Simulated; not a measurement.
Ra, 88 electrons, occupied as [Rn] 7s2 (the NIST ground configuration). Calculated with a radial shooting solver on a logarithmic mesh with Libxc functionals: non-relativistic Kohn-Sham, PBE, spin-polarised, spherical densities, point nucleus; relativity is left out, which matters for an element this heavy.

Unscreened Slater integrals over Kohn-Sham orbitals (cm^-1). They are taken over the spin-up orbitals.

integral    value
F0(7s,7s)   37878
F0(7s,6p)   47045
G1(7s,6p)  3079.9
F0(7s,6s)   47606
G0(7s,6s)  1721.2
F0(7s,5d)   49458
G2(7s,5d)  1168.7
F0(6p,6p)   92247
F2(6p,6p)   50496
F0(6p,6s)   97879
G1(6p,6s)   66703
F0(6p,5d)  113540
F2(6p,5d)   35457
G1(6p,5d)  9781.2
G3(6p,5d)  9511.2
F0(6s,6s)  105020
F0(6s,5d)  126560
G2(6s,5d)   14981
F0(5d,5d)  200470
F2(5d,5d)  106520
F4(5d,5d)   72370

The calculation behind this took 0.32 s of wall time on one thread (processor not recorded).
